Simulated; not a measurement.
Values are calculated unless marked as measured or tabulated.
Species: Bh II. Configuration: [Rn] 5f14 6d4 7s1 7d1 (not the ground configuration).

Code: a radial shooting solver on a logarithmic mesh with Libxc functionals. Model: scalar-relativistic Kohn-Sham, r2SCAN, spin-polarised, spherical densities, finite nucleus; open shells are filled with parallel spins first (spin-orbit coupling, left out, can overturn this in heavy ions); meta-GGA in the generalised Kohn-Sham scheme; Fermi nuclear charge, rms radius 5.97 fm (estimated from 0.836 A^(1/3) + 0.57 fm).

Energy parts (eV):
part                       energy
total                 -1128847.66
kinetic                1439884.11
electron-nucleus      -2958563.60
Hartree                 406830.18
exchange-correlation    -16998.35

Orbitals (lengths in bohr, moments of r in powers of bohr; <r^-3> diverges for s and p1/2; r(max) is where P^2 peaks):
| orbital | occ. | eigenvalue (eV) | <r^-3> | r(max) |
|---|---|---|---|---|
| 1s up | 1 | -170051.0 | - | 0.005937 |
| 1s down | 1 | -170051.0 | - | 0.005937 |
| 2s up | 1 | -33908.12 | - | 0.03746 |
| 2s down | 1 | -33907.95 | - | 0.03746 |
| 2p up | 3 | -26279.20 | 93310 | 0.03389 |
| 2p down | 3 | -26279.05 | 93310 | 0.03389 |
| 3s up | 1 | -8993.087 | - | 0.1076 |
| 3s down | 1 | -8993.068 | - | 0.1076 |
| 3p up | 3 | -6937.539 | 24110 | 0.1146 |
| 3p down | 3 | -6937.516 | 24110 | 0.1146 |
| 3d up | 5 | -5560.838 | 2256 | 0.09472 |
| 3d down | 5 | -5560.746 | 2256 | 0.09472 |
| 4s up | 1 | -2515.057 | - | 0.2385 |
| 4s down | 1 | -2514.942 | - | 0.2385 |
| 4p up | 3 | -1847.064 | 6860 | 0.2629 |
| 4p down | 3 | -1846.979 | 6859 | 0.2629 |
| 4d up | 5 | -1320.078 | 601.7 | 0.2655 |
| 4d down | 5 | -1319.962 | 601.7 | 0.2655 |
| 4f up | 7 | -812.8569 | 140.3 | 0.2254 |
| 4f down | 7 | -812.7394 | 140.3 | 0.2254 |
| 5s up | 1 | -628.3009 | - | 0.4802 |
| 5s down | 1 | -627.9651 | - | 0.4802 |
| 5p up | 3 | -410.9850 | 1854 | 0.5435 |
| 5p down | 3 | -410.7183 | 1852 | 0.5436 |
| 5d up | 5 | -223.4915 | 141.3 | 0.6001 |
| 5d down | 5 | -223.2631 | 141.3 | 0.6002 |
| 5f up | 7 | -51.0835 | 21.48 | 0.6849 |
| 5f down | 7 | -50.4937 | 21.75 | 0.6844 |
| 6s up | 1 | -113.6112 | - | 0.9792 |
| 6s down | 1 | -112.5513 | - | 0.9763 |
| 6p up | 3 | -59.8506 | 315.2 | 1.193 |
| 6p down | 3 | -57.2459 | 334.3 | 1.181 |
| 6d up | 4 | -18.6242 | 12.67 | 1.624 |
| 6d down | 0 | -14.0139 | 13.84 | 1.572 |
| 7s up | 1 | -19.8123 | - | 2.290 |
| 7d up | 1 | -3.8919 | 0.8739 | 5.799 |

The highest occupied level is 7d up at -3.892 eV. The configuration is held as typed, so some empty levels lie below it. The electron density at the nucleus is 2.566e+07 e/bohr^3 (large components only). The spin density at the nucleus is 1056 e/bohr^3 (1s 5, 2s -10, 3s 7, 4s 13, 5s 3, 6s -174, 7s 1213). Spin moment in Bohr magnetons: 6. The density falls to 0.001 e/bohr^3 at r = 4.40 bohr. Summed over all electrons, <r^2> = 108.3 bohr^2, which gives a Langevin (diamagnetic) susceptibility term of -85.8 x 10^-6 cm^3/mol.

The calculation behind this needed 0.34 s of wall time on one thread (processor not recorded).
